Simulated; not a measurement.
Reactions of CH₆F₂Si₂, SMILES `F[SiH2]C[SiH2]F`.

Gas-phase electronic energies from the program, PBE0-D4/def2-TZVP geometries. CCSD(T)/CBS is the MP2 limit (def2-TZVPP, def2-QZVPP) plus CCSD(T) − MP2 in def2-TZVPP, frozen cores. This one scheme is used for every species. Functionals use def2-TZVPP. Elements past krypton have def2 core potentials. For Ge, Sn outer-core shells are correlated without core-valence functions, which leaves a few kJ/mol of doubt a bond. Scalar relativity is left out up to krypton. One conformer a species, not always the lowest.

```json
{"reaction": "`F[SiH2]C[SiH2]F` + `CC1=CB(Cl)C1` → `F[SiH2]C[SiH2]Cl` + `CC1=CB(F)C1`", "CCSD(T)/CBS(def2) (eV)": "?"}
{"reaction": "`F[SiH2]C[SiH2]F` + `B[SiH2]O` → `B[SiH2]O[SiH2]F` + `C[SiH2]F`", "CCSD(T)/CBS(def2) (eV)": "?"}
{"reaction": "`F[SiH2]C[SiH2]F` + `NBO` → `NBOC[SiH2]F` + `F[SiH3]`", "CCSD(T)/CBS(def2) (eV)": "1.35"}
{"reaction": "`F[SiH2]C[SiH2]F` + `O[SiH](O)C[SiH](O)Cl` → `F[SiH2]C[SiH2]Cl` + `O[SiH](O)C[SiH](O)F`", "CCSD(T)/CBS(def2) (eV)": "-0.08"}
{"reaction": "`F[SiH2]C[SiH2]F` + `[CH3][AlH][O][SiH2]C` → `C[SiH2]O[SiH2]F` + `[CH3][AlH][CH2][SiH2]F`", "CCSD(T)/CBS(def2) (eV)": "0.29"}
{"reaction": "`F[SiH2]C[SiH2]F` + `O[SiH](O)F` → `O[SiH](F)O[SiH2]F` + `C[SiH2]F`", "CCSD(T)/CBS(def2) (eV)": "-1.23"}
{"reaction": "`F[SiH2]C[SiH2]F` + `[F][AlH][NH][SiH3]` → `F[SiH2][AlH][NH][SiH3]` + `FC[SiH2]F`", "CCSD(T)/CBS(def2) (eV)": "?"}
{"reaction": "`F[SiH2]C[SiH2]F` + `N[SiH](O)F` → `O[SiH](F)N[SiH2]F` + `C[SiH2]F`", "CCSD(T)/CBS(def2) (eV)": "-0.69"}
{"reaction": "`F[SiH2]C[SiH2]F` + `[OH][GeH3]` → `F[SiH2][O][GeH3]` + `C[SiH2]F`", "CCSD(T)/CBS(def2) (eV)": "-1.26"}
{"reaction": "`F[SiH2]C[SiH2]F` + `[OH][SnH]([OH])[Cl]` → `[OH][SnH]([Cl])[SiH2]F` + `OC[SiH2]F`", "CCSD(T)/CBS(def2) (eV)": "1.52"}
```

**Question.** Fill in the missing values. (An estimate is asked.)

**Answer.** The calculation gave: `F[SiH2]C[SiH2]F` + `CC1=CB(Cl)C1` → `F[SiH2]C[SiH2]Cl` + `CC1=CB(F)C1`: -0.09 eV; `F[SiH2]C[SiH2]F` + `B[SiH2]O` → `B[SiH2]O[SiH2]F` + `C[SiH2]F`: -1.28 eV; `F[SiH2]C[SiH2]F` + `[F][AlH][NH][SiH3]` → `F[SiH2][AlH][NH][SiH3]` + `FC[SiH2]F`: +3.48 eV.

Largest T1 diagnostic: 0.013, for `[OH][SnH]([OH])[Cl]`.

Wall-clock times of runs on species here (5 to 14 atoms): PBE0-D4/def2-TZVPP single point (27 runs), 0.4 to 9.5 s each on 2 to 4 threads, plus one NVIDIA H100 GPU for 4 of the runs; MP2/def2-QZVPP single point (22 runs), 3.3 to 42 s each on 2 to 4 threads, plus one NVIDIA H100 GPU for 4 of the runs; PBE0-D4/def2-TZVP relaxation (27 runs), 2.2 s to 4 min each on 2 to 4 threads, plus one NVIDIA H100 GPU for 4 of the runs; PBE0-D4/def2-TZVP vibrational analysis (17 runs), 7.5 s to 4.7 min each on 2 to 4 threads. They ran on various AMD EPYC, Arm Neoverse and Intel Xeon processors (where recorded). Some hosts and some GPUs were shared with other jobs. The program was a development build.
